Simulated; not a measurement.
Values are calculated unless marked as measured or tabulated.
Q: Ionisation of the fermium ion Fm+, [Rn] 5f12 7s1, to Fm2+, [Rn] 5f12, under several functionals. Scalar-relativistic Kohn-Sham, spin-polarised, spherical densities, point nucleus; open shells are filled with parallel spins first (spin-orbit coupling, left out, can overturn this in heavy ions); a radial shooting solver on a logarithmic mesh with Libxc functionals. Known Delta-SCF values: BP86 12.928 eV; OLYP 12.549 eV; XLYP 12.997 eV. What does BLYP give, and what is its highest occupied eigenvalue?

A: 12.946 eV by Delta-SCF; the 7s eigenvalue is -9.916 eV. NIST: 12.4 eV (semi-empirical).

Run times: 14 timed runs behind this needed 0.4 to 0.45 s of wall time each (median 0.43 s), on one thread (processor not recorded).
